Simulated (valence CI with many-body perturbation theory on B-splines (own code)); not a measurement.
No⁷⁸⁺: E2, M1 decay

Level of theory: configuration interaction combined with many-body perturbation theory (CI+MBPT): six valence electrons over a frozen Dirac-Fock core [Ar], a basis of 7 s, 7 p, 8 d, 6 f, 4 g, 1 h functions for each j, with the one-electron correlation potential Σ1, the two-electron term Σ2, the three-electron term Σ3, Breit, model QED; selected CI, second order for the rest, scaled by the run's own slope (own B-spline code, finite nucleus).

No measured spectrum was set against this ion. As an estimate, large intervals hold to a few tenths of a per cent, small ones and those within an open d or f shell to about a per cent. Among the levels kept, up to 410 cm⁻¹ of a level comes from second order outside the variational space, and about a tenth of that is noise between levels of different J, which matters for small intervals. Only levels of the ground parity were solved; by the run's estimate the other parity begins above the list, which can be wrong where configurations are misplaced.

Lines 1 to 25 of 25 in falling wavelength, among levels below 3026500 cm⁻¹, chosen from the decays that carry over 1 % of a level's rate. Wavelengths and rates use the calculated energies. Electric multipoles are in the length gauge with retardation, E1 and E2 with the static RPA response of the core. M1 uses the relativistic operator with retardation. S is in atomic units (e²a₀⁴ for E2 and M2, e²a₀⁶ for E3), for M1 in squared Bohr magnetons. Weak lines are less certain than strong ones. Lines between different terms over intervals too small for the method are left out, as are lines whose strength nearly cancels. The highest levels of a list are the least certain.

Levels are named by their leading jj configuration (3d3/2^4 stands for four electrons in 3d with j = 3/2), which in mixed levels can hold well under half, so a name can repeat and another be missing. Letters in brackets count levels of one name in rising energy.

```tsv
λ vac (nm)	Upper	Lower	Type	A (s⁻¹)	S (a.u.)
90.98	(3d3/2^4 3d5/2^2) J=2	(3d3/2^4 3d5/2^2) J=4	E2	8.94e-02	2.49e-04
43.03	(3d3/2^3 3d5/2^3) J=0	(3d3/2^3 3d5/2^3) J=1 [a]	M1	1.46e+05	4.32e-01
38.41	(3d3/2^4 3d5/2^2) J=0	(3d3/2^4 3d5/2^2) J=2	E2	2.61e+01	1.95e-04
33.54	(3d3/2^3 3d5/2^3) J=4 [b]	(3d3/2^3 3d5/2^3) J=5	M1	2.69e+04	3.39e-01
26.29	(3d3/2^3 3d5/2^3) J=4 [b]	(3d3/2^3 3d5/2^3) J=4 [a]	M1	6.61e+04	4.01e-01
4.550	(3d3/2^3 3d5/2^3) J=1 [a]	(3d3/2^4 3d5/2^2) J=0	M1	6.19e+07	6.49e-01
4.182	(3d3/2^3 3d5/2^3) J=3 [a]	(3d3/2^4 3d5/2^2) J=2	M1	1.00e+08	1.90e+00
4.068	(3d3/2^3 3d5/2^3) J=1 [a]	(3d3/2^4 3d5/2^2) J=2	M1	3.77e+08	2.82e+00
4.009	(3d3/2^3 3d5/2^3) J=4 [a]	(3d3/2^4 3d5/2^2) J=4	M1	3.21e+08	6.90e+00
3.999	(3d3/2^3 3d5/2^3) J=3 [a]	(3d3/2^4 3d5/2^2) J=4	M1	2.77e+08	4.59e+00
3.947	(3d3/2^3 3d5/2^3) J=1 [b]	(3d3/2^4 3d5/2^2) J=0	M1	1.50e+08	1.02e+00
3.899	(3d3/2^3 3d5/2^3) J=6	(3d3/2^4 3d5/2^2) J=4	E2	2.05e+04	2.14e-05
3.885	(3d3/2^3 3d5/2^3) J=2 [a]	(3d3/2^4 3d5/2^2) J=2	M1	1.95e+08	2.12e+00
3.881	(3d3/2^3 3d5/2^3) J=5	(3d3/2^4 3d5/2^2) J=4	M1	6.75e+07	1.61e+00
3.862	(3d3/2^3 3d5/2^3) J=3 [b]	(3d3/2^4 3d5/2^2) J=2	M1	3.16e+07	4.72e-01
3.716	(3d3/2^3 3d5/2^3) J=0	(3d3/2^4 3d5/2^2) J=2	E2	5.96e+05	3.77e-05
3.705	(3d3/2^3 3d5/2^3) J=3 [b]	(3d3/2^4 3d5/2^2) J=4	M1	7.05e+07	9.30e-01
3.617	(3d3/2^3 3d5/2^3) J=4 [b]	(3d3/2^4 3d5/2^2) J=2	E2	2.93e+04	1.46e-05
3.583	(3d3/2^3 3d5/2^3) J=3 [c]	(3d3/2^4 3d5/2^2) J=2	M1	4.22e+07	5.03e-01
3.579	(3d3/2^3 3d5/2^3) J=1 [b]	(3d3/2^4 3d5/2^2) J=2	M1	8.23e+06	4.20e-02
3.572	(3d3/2^3 3d5/2^3) J=2 [b]	(3d3/2^4 3d5/2^2) J=2	M1	2.12e+07	1.79e-01
3.479	(3d3/2^3 3d5/2^3) J=4 [b]	(3d3/2^4 3d5/2^2) J=4	M1	2.34e+06	3.28e-02
3.479	(3d3/2^3 3d5/2^3) J=4 [b]	(3d3/2^4 3d5/2^2) J=4	E2	1.27e+05	5.19e-05
3.448	(3d3/2^3 3d5/2^3) J=3 [c]	(3d3/2^4 3d5/2^2) J=4	M1	2.98e+07	3.17e-01
3.437	(3d3/2^3 3d5/2^3) J=2 [b]	(3d3/2^4 3d5/2^2) J=4	E2	2.80e+05	5.98e-05
```

Time and hardware: the run behind this needed 2.9 min (wall time) on one thread of Intel Xeon at 2.3 GHz. The host was shared, so the time is rough.
